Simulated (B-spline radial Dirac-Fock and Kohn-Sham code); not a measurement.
## No³⁺: non-radiative channels of the 1s vacancy

System: nobelium as No³⁺, 1s2 2s2 2p6 3s2 3p6 3d10 4s2 4p6 4d10 4f14 5s2 5p6 5d10 5f13 6s2 6p6.

Input of the calculation (task.json; shells as n, l, electrons):

```json
{"items": [{
  "Z": 102,
  "q": 3,
  "cfg": [[1, 0, 2], [2, 0, 2], [2, 1, 6], [3, 0, 2], [3, 1, 6], [3, 2, 10], [4, 0, 2], [4, 1, 6], [4, 2, 10], [4, 3, 14], [5, 0, 2], [5, 1, 6], [5, 2, 10], [5, 3, 13], [6, 0, 2], [6, 1, 6]],
  "A": 259,
  "rrms": 5.8989,
  "do": ["binding", "quiet", "decay"],
  "holes": ["K", "L1", "L2", "L3", "M1", "M2", "M3", "M4", "M5", "N1", "N2", "N3", "N4", "N5", "N6", "N7"]
}]}
```

Command: `python xray_run.py task.json out`

Model: independent-particle radiative and Coulomb Auger rates from relativistic LDA hole-state orbitals, with Dirac-Fock energies. Program: an atomic code on a B-spline grid. Kinetic energies are configuration averages from the vacuum level; the two-hole energies are estimated from single-hole states. The rates lack the Breit term, which in heavy atoms raises K-L1L1 and K-L1L2.

```
transition  kinetic energy (eV)  width (meV)  share (%)
    K-L1L1              90319.8          290       11.4
    K-L1L2              91294.0          503       19.9
    K-L2L2              92142.6         23.8        0.9
    K-L1L3              97762.0          191        7.5
    K-L2L3              98660.9          397       15.7
    K-L3L3             105114.5          107        4.2
    K-L1M1             112102.6          121        4.8
    K-L1M2             112523.8          120        4.7
    K-L2M1             113061.1         84.0        3.3
    K-L1M3             114079.5         49.5        2.0
    K-L2M3             115044.8         87.6        3.5
    K-L1N1             117763.9         33.3        1.3
    K-L1N2             117967.0         33.2        1.3
    K-L1N3             118399.0         13.8        0.5
    K-L2N1             118734.9         21.8        0.9
    K-L2N3             119371.5         23.5        0.9
    K-L3M1             119477.0         30.1        1.2
    K-L3M2             119905.6         71.3        2.8
    K-L3M3             121464.5         47.1        1.9
    K-L3M4             122120.4         12.3        0.5
    K-L3N2             125347.8         18.5        0.7
    K-L3N3             125780.5         12.7        0.5
    K-M1M2             134140.4         20.4        0.8
    K-M2M3             136108.2         16.0        0.6
```

The listed channels hold 92 % of the non-radiative rate. Summed by principal shells, of 2.53 eV in all: KLL 59.6 %, KLM 26.0 %, KLN 7.1 %, KMM 2.7 %, KLO 1.9 %, KMN 1.5 %.
